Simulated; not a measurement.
Values are calculated unless marked as measured or tabulated.
The mean radii <r> (bohr) of the occupied orbitals of an atom or ion are listed with their occupations. Level of theory: scalar-relativistic Kohn-Sham, r2SCAN, spin-polarised, spherical densities, finite nucleus; meta-GGA in the generalised Kohn-Sham scheme; Fermi nuclear charge, rms radius of each element as measured or else 0.836 A^(1/3) + 0.57 fm (a radial shooting solver on a logarithmic mesh with Libxc functionals).

orbital  occ.      <r>
1s down     1  0.01051
1s up       1  0.01051
2s up       1  0.04407
2s down     1  0.04407
2p up       3  0.04358
2p down     3  0.04358
3s up       1   0.1146
3s down     1   0.1146
3p up       3   0.1231
3p down     3   0.1231
3d up       5   0.1133
3d down     5   0.1133
4s up       1   0.2448
4s down     1   0.2448
4p up       3   0.2716
4p down     3   0.2716
4d up       5   0.2806
4d down     5   0.2806
4f up       7   0.2680
4f down     7   0.2679
5s up       1   0.4891
5s down     1   0.4892
5p up       3   0.5609
5p down     3   0.5610
5d up       5   0.6371
5d down     5   0.6371
6s up       1    1.033
6s down     1    1.025
6p up       3    1.305
6p down     3    1.287
5f up       7   0.8034
5f down     7   0.7982
7s up       1    2.699
7s down     1    2.919
6d up       5    2.037
6d down     1    2.168

Name the element and its charge. Open shells, if any, are filled with parallel spins first.

Answer. Z = 108, hassium, charge 0: Hs in [Rn] 5f14 6d6 7s2. The 1s radius gives Z: for a bare nucleus <r> = (2 gamma + 1)/(2Z) with gamma = sqrt(1 - (Z/c)^2), 0.01033 bohr for Z = 108, and screening makes it slightly larger (0.01051 here). The occupations add up to 108, and the charge is Z minus that.

Timing: the run behind this took 0.51 s of wall time on one thread (processor not recorded).
